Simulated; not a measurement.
Isoelectronic series with 87 electrons, each ion in its NIST ground configuration. Method: Dirac Kohn-Sham, LDA (Slater exchange, Perdew-Wang correlation), spin-unpolarised, spherical densities, point nucleus; open shells fill j = l - 1/2 first; computed with a radial shooting solver on a logarithmic mesh with Libxc functionals. Total energies (hartree) and mean radii <r> (bohr):

\begin{tabular}{lrrrrr}
ion & configuration & E (hartree) & 6s1/2 & 5d5/2 & 5d3/2 \\ \hline
Fr & [Rn] 7s1 & -24316.1496 & 1.762 & 1.050 & 1.017 \\
Ra+ & [Rn] 7s1 & -25037.1790 & 1.673 & 1.011 & 0.9794 \\
Ac2+ & [Rn] 7s1 & -25772.2616 & 1.593 & 0.9746 & 0.9449 \\
Th3+ & [Rn] 5f1 & -26521.7132 & 1.544 & 0.9461 & 0.9169 \\
Pa4+ & [Rn] 5f1 & -27285.7378 & 1.479 & 0.9160 & 0.8879 \\
U5+ & [Rn] 5f1 & -28064.4685 & 1.419 & 0.8878 & 0.8608 \\
Np6+ & [Rn] 5f1 & -28858.1398 & 1.365 & 0.8615 & 0.8353 \\
Pu7+ & [Hg] 5f3 6p4 & -29666.4241 & 1.333 & 0.8441 & 0.8179 \\
Am8+ & [Hg] 5f3 6p4 & -30491.0470 & 1.286 & 0.8210 & 0.7954 \\
Cm9+ & [Hg] 5f5 6p2 & -31331.2299 & 1.258 & 0.8059 & 0.7801 \\
Bk10+ & [Hg] 5f5 6p2 & -32188.0572 & 1.216 & 0.7852 & 0.7601 \\
Cf11+ & [Hg] 5f5 6p2 & -33061.3276 & 1.177 & 0.7656 & 0.7410 \\
Es12+ & [Hg] 5f5 6p2 & -33951.3855 & 1.141 & 0.7469 & 0.7229 \\
Fm13+ & [Hg] 5f5 6p2 & -34858.5982 & 1.106 & 0.7292 & 0.7056 \\
Md14+ & [Hg] 5f6 6p1 & -35783.0293 & 1.078 & 0.7148 & 0.6914 \\
No15+ & [Hg] 5f7 & -36725.4726 & 1.052 & 0.7009 & 0.6777 \\
Lr16+ & [Hg] 5f7 & -37686.8483 & 1.022 & 0.6855 & 0.6626 \\
\end{tabular}

Run times: 17 timed runs behind this took 0.18 to 0.2 s of wall time each (median 0.19 s), on one thread (processor not recorded).
